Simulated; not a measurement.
Reactions of CH9BSi3 (`C[SiH]1[SiH2]B1[SiH3]`).

Computed with an electronic-structure code on PBE0-D4/def2-TZVP structures; ΔE is electronic, products minus reactants. CCSD(T)/CBS is the MP2 limit (def2-TZVPP, def2-QZVPP) plus CCSD(T) − MP2 in def2-TZVPP, frozen cores. This one scheme is used for every species, atoms too. Functionals use def2-TZVPP. No spin–orbit coupling; open shells (•) take unrestricted orbitals. Spin–orbit coupling would lower the free atoms: a little for B, C, Si. For Ga, Ge outer-core shells are correlated without core-valence functions, so the limit isn't a true one: a few kJ/mol of doubt a bond, and 10 to 20 or more in all where bonds break to atoms. Scalar relativity is left out up to krypton. Each species was taken in one conformer, which may not be the lowest.

```
                                                                          reaction  PBE-D4 (kJ/mol)  r2SCAN-D4 (kJ/mol)  HF/CBS(def2) (kJ/mol)  CCSD(T)/CBS(def2) (kJ/mol)
                                `C[SiH]1[SiH2]B1[SiH3]` → `[SiH3][Si]1([SiH3])BC1`               24                  22                     -1                          24
           `C[SiH]1[SiH2]B1[SiH3]` + `CC(C)S` → `CC(C)S[SiH3]` + `C[SiH]1B[SiH2]1`              -31                 -35                    -40                         -34
   `C[SiH]1[SiH2]B1[SiH3]` + `C[SiH](O)O` → `C[SiH](O)O[SiH3]` + `C[SiH]1B[SiH2]1`              -63                 -80                   -116                         -83
                                  `C[SiH]1[SiH2]B1[SiH3]` → B• + C• + 9 H• + 3 Si•             4512                4518                   3383                        4481
`C[SiH]1[SiH2]B1[SiH3]` + `[OH][GaH][F]` → `C[SiH]1B[SiH2]1` + `[F][GaH][O][SiH3]`              -62                 -79                   -119                         -82
   `C[SiH]1[SiH2]B1[SiH3]` + `C[SiH](N)O` → `C[SiH](N)O[SiH3]` + `C[SiH]1B[SiH2]1`              -66                 -82                   -117                         -85
                                 `C[SiH]1[SiH2]B1[SiH3]` → `B[SiH]1C[SiH2][SiH2]1`              -92                 -89                    -58                         -79
                            `C[SiH]1[SiH2]B1[SiH3]` → `C[SiH]1B[SiH2]1` + `[SiH2]`              266                 278                    228                         257
                                 `C[SiH]1[SiH2]B1[SiH3]` → `[SiH3]B1C[SiH]1[SiH3]`               39                  36                      9                          35
`C[SiH]1[SiH2]B1[SiH3]` + `C[NH][GeH3]` → `C[N]([SiH3])[GeH3]` + `C[SiH]1B[SiH2]1`              -21                 -29                    -47                         -35
```

Largest T1 diagnostic: 0.015, for `[SiH3][Si]1([SiH3])BC1`.

Wall-clock times of runs on species here (3 to 15 atoms): CCSD(T)/def2-QZVPP single point, 2.1 s on 2 threads; PBE-D4/def2-TZVPP single point (16 runs), 0.3 to 18 s each on 2 to 4 threads, plus one NVIDIA H100 GPU for 3 of the runs; r2SCAN-D4/def2-TZVPP single point (16 runs), 0.55 to 14 s each on 2 to 4 threads, plus one NVIDIA H100 GPU for 3 of the runs; MP2/def2-QZVPP single point (15 runs), 3.5 to 84 s each on 2 to 4 threads, plus one NVIDIA H100 GPU for 3 of the runs; CCSD(T)/def2-TZVPP single point (16 runs), 0.35 s to 13 min each on 2 to 4 threads, plus one NVIDIA H100 GPU for 4 of the runs; PBE0-D4/def2-TZVP vibrational analysis (9 runs), 0.9 s to 9.5 min each on 2 to 4 threads, plus one NVIDIA H100 GPU for one of the runs. They ran on various AMD EPYC, Arm Neoverse and Intel Xeon processors (where recorded). Some hosts and some GPUs were shared, and the program was a development build.
